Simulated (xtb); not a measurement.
xtb input (GFN-FF):

```bash
xtb mol.xyz --gfnff --opt tight --chrg 0 --uhf 0
```
mol.xyz:
```
3

La    -0.00000000    -0.00000000    -0.30040732
O      0.00000000     0.00000000     1.79613425
H      0.00000000     0.00000000     2.75414332
```

Output:

```
           -------------------------------------------------
          |                Calculation Setup                |
           -------------------------------------------------

          ==================== Thresholds ====================
          CN  :   150.00000
          rep :   500.00000
          disp:  2500.00000
          HB1 :   250.00000
          HB2 :   450.00000

          Pauling EN used:
          Z : 1  EN :  2.20
          Z : 8  EN :  3.44
          Z :57  EN :  1.10
          electric field strengths (au): 0.000

           -------------------------------------------------
          |           Force Field Initialization            |
           -------------------------------------------------

          distances ...
          ----------------------------------------
          generating topology and atomic info file ...
          pair mat ...
          computing topology distances matrix with Floyd-Warshall algo ...
          making topology EEQ charges ...
          #fragments for EEQ constrain: 1
          ----------------------------------------
          generating topology and atomic info file ...
          pair mat ...
          computing topology distances matrix with Floyd-Warshall algo ...
          making topology EEQ charges ...
          #fragments for EEQ constrain: 1
          rings ...
          # BATM   0
          # H in HB   1
          doing iterative Hueckel for 1 subsystem(s) ...

  atom   neighbors  erfCN metchar sp-hybrid imet pi  qest     coordinates
    1  La      1    1.01   0.14         1    2    0   0.278   -0.000000   -0.000000   -0.567688
    2  O       2    1.92   0.00         3    0    0  -0.473    0.000000    0.000000    3.394202
    3  H       1    1.00   0.01         0    0    0   0.195    0.000000    0.000000    5.204577

          #atoms :   3
          #bonds :   2
          #angl  :   1
          #tors  :   0
          #nmol  :   1
          #optfrag :   1
           -------------------------------------------------
          |                   G F N - F F                   |
          |          A general generic force-field          |
          |                  Version 1.0.3                  |
           -------------------------------------------------
          Number of HB bonds (bound hydrogen)     0
          Number of HB bonds (unbound hydrogen)   0
          Number of XB bonds                      0

 E+G (total)                   0 d,  0 h,  0 min,  0.000 sec
 distance/D3 list               ...        0 min,  0.000 sec (  1.234%)
 non bonded repulsion           ...        0 min,  0.000 sec ( 21.569%)
 dCN                            ...        0 min,  0.000 sec ( 10.779%)
 EEQ energy and q               ...        0 min,  0.000 sec ( 12.773%)
 D3                             ...        0 min,  0.000 sec ( 12.714%)
 EEQ gradient                   ...        0 min,  0.000 sec ( 10.154%)
 bonds                          ...        0 min,  0.000 sec (  6.226%)
 bend and torsion               ...        0 min,  0.000 sec (  3.732%)
 bonded ATM                     ...        0 min,  0.000 sec (  0.543%)
 HB/XB (incl list setup)        ...        0 min,  0.000 sec ( 11.659%)

         :::::::::::::::::::::::::::::::::::::::::::::::::::::
         ::                     SUMMARY                     ::
         :::::::::::::::::::::::::::::::::::::::::::::::::::::
         :: total energy              -0.383925466631 Eh    ::
         :: gradient norm              0.034187208807 Eh/a0 ::
         ::.................................................::
         :: bond energy               -0.311225122402 Eh    ::
         :: angle energy               0.000000000000 Eh    ::
         :: torsion energy             0.000000000000 Eh    ::
         :: repulsion energy           0.016634801259 Eh    ::
         :: electrostat energy        -0.088645419930 Eh    ::
         :: dispersion energy         -0.000689725557 Eh    ::
         :: HB energy                  0.000000000000 Eh    ::
         :: XB energy                  0.000000000000 Eh    ::
         :: bonded atm energy          0.000000000000 Eh    ::
         :: external energy            0.000000000000 Eh    ::
         :: add. restraining           0.000000000000 Eh    ::
         :: total charge               0.000000000000 e     ::
         :::::::::::::::::::::::::::::::::::::::::::::::::::::

      -----------------------------------------------------------
     |                   =====================                   |
     |                        A N C O P T                        |
     |                   =====================                   |
     |               Approximate Normal Coordinate               |
     |                Rational Function Optimizer                |
      -----------------------------------------------------------
      -----------------------------------------------------------
     |                   =====================                   |
     |                        A N C O P T                        |
     |                   =====================                   |
     |               Approximate Normal Coordinate               |
     |                Rational Function Optimizer                |
      -----------------------------------------------------------

          ...................................................
          :                      SETUP                      :
          :.................................................:
          :   optimization level             tight          :
          :   max. optcycles                   200          :
          :   ANC micro-cycles                  20          :
          :   degrees of freedom                 4          :
          :.................................................:
          :   RF solver                   davidson          :
          :   write xtbopt.log                true          :
          :   linear (good luck)              true          :
          :   energy convergence         0.1000000E-05 Eh   :
          :   grad. convergence          0.8000000E-03 Eh/α :
          :   maxmium RF displ.          1.0000000          :
          :   Hlow (freq-cutoff)         0.1000000E-01      :
          :   Hmax (freq-cutoff)         5.0000000          :
          :   S6 in model hess.         20.0000000          :
          ...................................................

generating ANC from exact Hessian ...
Using GFN-FF Lindh-Hessian
 Shifting diagonal of input Hessian by    0.0000000000000000
 Lowest  eigenvalues of input Hessian
    0.000000    0.000000    0.000000    0.000000    0.000000    0.152485
    0.152485    0.200089    1.488823
 Highest eigenvalues
    0.000000    0.000000    0.152485    0.152485    0.200089    1.488823

........................................................................
.............................. CYCLE    1 ..............................
........................................................................
     iter. time                 ...        0 min,  0.000 sec
 * total energy  :    -0.3839255 Eh     change        0.0000000E+00 Eh
   gradient norm :     0.0341872 Eh/α   predicted     0.0000000E+00 (   0.00%)
   displ. norm   :     0.1634454 α      lambda       -0.5515828E-02
   maximum displ.:     0.1633903 α      in ANC's #3, #4, #1, ...

........................................................................
.............................. CYCLE    2 ..............................
........................................................................
     iter. time                 ...        0 min,  0.000 sec
 * total energy  :    -0.3873483 Eh     change       -0.3422850E-02 Eh
   gradient norm :     0.0084309 Eh/α   predicted    -0.2831590E-02 ( -17.27%)
   displ. norm   :     0.0499642 α      lambda       -0.4000858E-03
   maximum displ.:     0.0498920 α      in ANC's #3, #4, #1, ...

........................................................................
.............................. CYCLE    3 ..............................
........................................................................
     iter. time                 ...        0 min,  0.000 sec
 * total energy  :    -0.3875452 Eh     change       -0.1969141E-03 Eh
   gradient norm :     0.0011907 Eh/α   predicted    -0.2005427E-03 (   1.84%)
   displ. norm   :     0.0019001 α      lambda       -0.1102806E-05
   maximum displ.:     0.0015074 α      in ANC's #3, #4, #1, ...

........................................................................
.............................. CYCLE    4 ..............................
........................................................................
     iter. time                 ...        0 min,  0.000 sec
 * total energy  :    -0.3875460 Eh     change       -0.7841372E-06 Eh
   gradient norm :     0.0000715 Eh/α   predicted    -0.5514090E-06 ( -29.68%)
   displ. norm   :     0.0005836 α      lambda       -0.2957720E-07
   maximum displ.:     0.0005805 α      in ANC's #3, #4, #2, ...

   *** GEOMETRY OPTIMIZATION CONVERGED AFTER 4 ITERATIONS ***

------------------------------------------------------------------------
 total energy gain   :        -0.0036205 Eh       -2.2719 kcal/mol
 total RMSD          :         0.1223574 a0        0.0647 Å
 total power (kW/mol):        -2.3764371 (step)-7310.8655 (real)
------------------------------------------------------------------------

 ANCopt (total)                0 d,  0 h,  0 min,  0.001 sec
 optimizer setup                ...        0 min,  0.000 sec ( 11.652%)
 model hessian                  ...        0 min,  0.000 sec (  2.608%)
 ANC generation                 ...        0 min,  0.000 sec ( 15.731%)
 coordinate transformation      ...        0 min,  0.000 sec (  2.385%)
 single point calculation       ...        0 min,  0.000 sec ( 15.198%)
 optimization log               ...        0 min,  0.000 sec ( 16.092%)
 hessian update                 ...        0 min,  0.000 sec (  0.973%)
 rational function              ...        0 min,  0.000 sec ( 17.987%)

================
 final structure:
================
3
 xtb: 6.7.1
La          -0.00000000000000       -0.00000000000000       -0.39116075461197
O            0.00000000000000        0.00000000000000        1.83095359458611
H           -0.00000000000000        0.00000000000000        2.81007741002586

 Bond Distances (Angstroems)
 ---------------------------
La1-O2=2.2221        O2-La1=2.2221        O2-H3=0.9791         H3-O2=0.9791
 O  H  Rav=0.9791 sigma=0.0000  Rmin=0.9791  Rmax=0.9791     1
 La O  Rav=2.2221 sigma=0.0000  Rmin=2.2221  Rmax=2.2221     1

 selected bond angles (degree)
 --------------------
H3-O2-La1=180.00

 selected dihedral angles (degree)
 ---------------------------------

           -------------------------------------------------
          |                Final Singlepoint                |
           -------------------------------------------------
         :::::::::::::::::::::::::::::::::::::::::::::::::::::
         ::                     SUMMARY                     ::
         :::::::::::::::::::::::::::::::::::::::::::::::::::::
         :: total energy              -0.387546014927 Eh    ::
         :: gradient norm              0.000071522631 Eh/a0 ::
         ::.................................................::
         :: bond energy               -0.314040619144 Eh    ::
         :: angle energy               0.000000000000 Eh    ::
         :: torsion energy             0.000000000000 Eh    ::
         :: repulsion energy           0.013005176606 Eh    ::
         :: electrostat energy        -0.085806862376 Eh    ::
         :: dispersion energy         -0.000703710013 Eh    ::
         :: HB energy                  0.000000000000 Eh    ::
         :: XB energy                  0.000000000000 Eh    ::
         :: bonded atm energy          0.000000000000 Eh    ::
         :: external energy            0.000000000000 Eh    ::
         :: add. restraining           0.000000000000 Eh    ::
         :: total charge               0.000000000000 e     ::
         :::::::::::::::::::::::::::::::::::::::::::::::::::::

           -------------------------------------------------
          |                Property Printout                |
           -------------------------------------------------

molecular dipole:
                 x           y           z       tot (Debye)
 q only:       -0.000      -0.000      -0.670       1.703
           -------------------------------------------------
          |                Geometry Summary                 |
           -------------------------------------------------

      molecular mass/u    :      155.9128145
   center of mass at/Å    :       -0.0000000      -0.0000000      -0.1424374
  moments of inertia/u·Å² :        0.3199829E-33   0.7968577E+02   0.7968577E+02
rotational constants/cm⁻¹ :        0.5268292E+35   0.2115514E+00   0.2115514E+00

 * 1 selected distances

     #   Z          #   Z                                           value/Å
     2   8 O        3   1 H                                       0.9791239 (max)

 * 1 distinct bonds (by element types)

   Z      Z             #   av. dist./Å        max./Å        min./Å
   1 H    8 O           1     0.9791239     0.9791239     0.9791239

optimized geometry written to: xtbopt.xyz

           -------------------------------------------------
          | TOTAL ENERGY               -0.387546014927 Eh   |
          | GRADIENT NORM               0.000071522631 Eh/α |
           -------------------------------------------------
########################################################################
[WARNING] Runtime exception occurred
-1- gfnff_setup: Could not read topology file.
########################################################################

------------------------------------------------------------------------
------------------------------------------------------------------------
 total:
 SCF:
 ANC optimizer:
Note: The following floating-point exceptions are signalling: IEEE_UNDERFLOW_FLAG IEEE_DENORMAL
normal termination of xtb
```
